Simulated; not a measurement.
Am46+, configuration [Kr] 4d10 4f3. All-electron calculation, Dirac Kohn-Sham, relativistic LDA (MacDonald-Vosko exchange, VWN5 correlation), spin-unpolarised, spherical densities, finite nucleus; open shells fill j = l - 1/2 first; Fermi nuclear charge, rms radius 5.9048 fm. Program: a radial shooting solver on a logarithmic mesh with Libxc functionals.

Spin-orbit splittings of the eigenvalues, e(l+1/2) - e(l-1/2), with zeta = 2 splitting/(2l+1) and mean radii in bohr:

\begin{tabular}{lrrrrr}
shell & occ. & splitting (eV) & zeta (eV) & <r> j=l-1/2 & <r> j=l+1/2 \\ \hline
2p & 6 & 4422 & 2948 & 0.04356 & 0.05414 \\
3p & 6 & 1042 & 694.6 & 0.1312 & 0.1497 \\
3d & 10 & 209.4 & 83.77 & 0.1287 & 0.1341 \\
4p & 6 & 318.2 & 212.1 & 0.2861 & 0.3161 \\
4d & 10 & 62.55 & 25.02 & 0.3048 & 0.3130 \\
4f & 3 & 18.98 & 5.422 & 0.2854 & 0.2890 \\
\end{tabular}

Cost: the calculation behind this took 0.12 s of wall time on one thread (processor not recorded).
